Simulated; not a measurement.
Values are calculated unless marked as measured or tabulated.
Am+, 94 electrons, occupied as [Rn] 5f7 7p1 (not the ground configuration). Code: a radial shooting solver on a logarithmic mesh with Libxc functionals. Model: Dirac Kohn-Sham, revPBE, spin-unpolarised, spherical densities, finite nucleus; open shells fill j = l - 1/2 first; Fermi nuclear charge, rms radius 5.9048 fm.

Unscreened Slater integrals over Kohn-Sham orbitals (cm^-1). Large and small components are both included. Empty in this configuration: 7s1/2.

F0(7p1/2,7p1/2): 42726
F0(7p1/2,5f7/2): 54431
G4(7p1/2,5f7/2): 2565.7
F0(7p1/2,5f5/2): 54578
G2(7p1/2,5f5/2): 2727.1
F0(7p1/2,6p3/2): 53299
G2(7p1/2,6p3/2): 3247.6
F0(7p1/2,7s1/2): 46823
G1(7p1/2,7s1/2): 29975
F0(5f7/2,5f7/2): 147280
F2(5f7/2,5f7/2): 70932
F4(5f7/2,5f7/2): 45599
F6(5f7/2,5f7/2): 33227
F0(5f7/2,5f5/2): 149940
F2(5f7/2,5f5/2): 72378
F4(5f7/2,5f5/2): 46583
G2(5f7/2,5f5/2): 72285
G4(5f7/2,5f5/2): 46537
G6(5f7/2,5f5/2): 33933
F0(5f7/2,6p3/2): 120920
F2(5f7/2,6p3/2): 53747
G2(5f7/2,6p3/2): 37468
G4(5f7/2,6p3/2): 27100
F0(5f7/2,7s1/2): 66571
G3(5f7/2,7s1/2): 4881.9
F0(5f5/2,5f5/2): 152710
F2(5f5/2,5f5/2): 73959
F4(5f5/2,5f5/2): 47673
F0(5f5/2,6p3/2): 122300
F2(5f5/2,6p3/2): 53558
G2(5f5/2,6p3/2): 36220
G4(5f5/2,6p3/2): 26376
F0(5f5/2,7s1/2): 66826
G3(5f5/2,7s1/2): 4476.2
F0(6p3/2,6p3/2): 109060
F2(6p3/2,6p3/2): 59493
F0(6p3/2,7s1/2): 64707
G1(6p3/2,7s1/2): 7863.0
F0(7s1/2,7s1/2): 53038

Run time: the calculation behind this needed 0.29 s of wall time on one thread (processor not recorded).
